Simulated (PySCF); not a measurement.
Al(Cl)2(Me)(NH3) (CH₆AlCl₂N), SMILES N.[Cl][Al]([CH3])[Cl] (of its parts, which are bonded in the computed structure), neutral, multiplicity 1.

Geometry optimised at PBE0-D3(BJ)/def2-SVP. The structure was generated by enumeration; whether it is a known compound was not checked.

Computed with TDDFT-PBE/def2-SVPD (PySCF 2.14.0).

Vertical excitations.  State labels are in the subgroup Cs.

Computed UV-visible absorptions:
```
state  symmetry  energy (eV)  λ (nm)      f          main pairs
-----  --------  -----------  ------  -----  ------------------
S1           A'         5.38     230  0.041     HOMO→LUMO 100 %
S2           A"         5.61     221  0.007   HOMO−1→LUMO 100 %
S3           A"         5.89     210  0.000   HOMO−2→LUMO 100 %
S4           A'         6.10     203  0.073    HOMO−3→LUMO 99 %
S5           A'         6.44     193  0.000   HOMO−4→LUMO 100 %
S6           A'         6.87     180  0.109    HOMO→LUMO+1 97 %
S7           A"         7.05     176  0.009  HOMO−1→LUMO+1 86 %
S8           A"         7.08     175  0.030    HOMO−5→LUMO 87 %
S9           A'         7.18     173  0.005    HOMO→LUMO+2 99 %
S10          A"         7.36     168  0.009  HOMO−2→LUMO+1 86 %
T1           A'         5.29     235      0     HOMO→LUMO 100 %
T2           A"         5.58     222      0   HOMO−1→LUMO 100 %
T3           A"         5.82     213      0   HOMO−2→LUMO 100 %
T4           A'         5.97     208      0   HOMO−3→LUMO 100 %
```
Triplets are in the Tamm–Dancoff approximation, which puts them higher than full response would, so one can lie above its singlet here.
